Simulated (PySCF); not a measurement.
Al2(mu-Br)2(F)4 (Al2Br2F4), SMILES [F][Al]([F])[Br].[F][Al]([F])[Br] (of the two monomers; the molecule is their bridged dimer), neutral, multiplicity 1. Atoms are numbered in the order given.

```xyz
8

Al     0.0000     0.0000    -1.6444
Al     0.0000     0.0000     1.6444
Br     0.0000     1.7874     0.0000
F     -1.4446     0.0000    -2.4494
F      1.4446     0.0000    -2.4494
Br     0.0000    -1.7874     0.0000
F     -1.4446     0.0000     2.4494
F      1.4446     0.0000     2.4494
```
Charge 0, spin multiplicity 1.

Coordinates come from a B3LYP-D3(BJ)/def2-SVP optimisation. The isomer is the one that the SMILES or the coordinates give; other isomers of the formula were not compared.

The numbers are results of C-PCM-M06-2X/def2-SVP (PySCF), not measurements.

The values are the electrostatic part of the solvation free energy, E(continuum) − E(gas) at the gas-phase geometry, in a cavity of scaled van der Waals radii (PySCF's table); cavitation and dispersion terms are not included. A continuum can't describe solvent molecules that bind to the metal. In vacuum the orbital gap is 11.09 eV. The dipole moment in vacuum is 0.00 D.

**Question.** Estimate the values in water (ε = 78.36), ethanol (ε = 24.85), acetone (ε = 20.49). (Estimate from the structure and the level; the computed values follow.)

**Answer.** 
| solvent | ε | ΔG(elec) (kcal/mol) | dipole (D) | gap (eV) |
|---|---|---|---|---|
| water | 78.36 | -10.9 | 0.00 | 10.96 |
| ethanol | 24.85 | -10.6 | 0.00 | 10.97 |
| acetone | 20.49 | -10.5 | 0.00 | 10.97 |
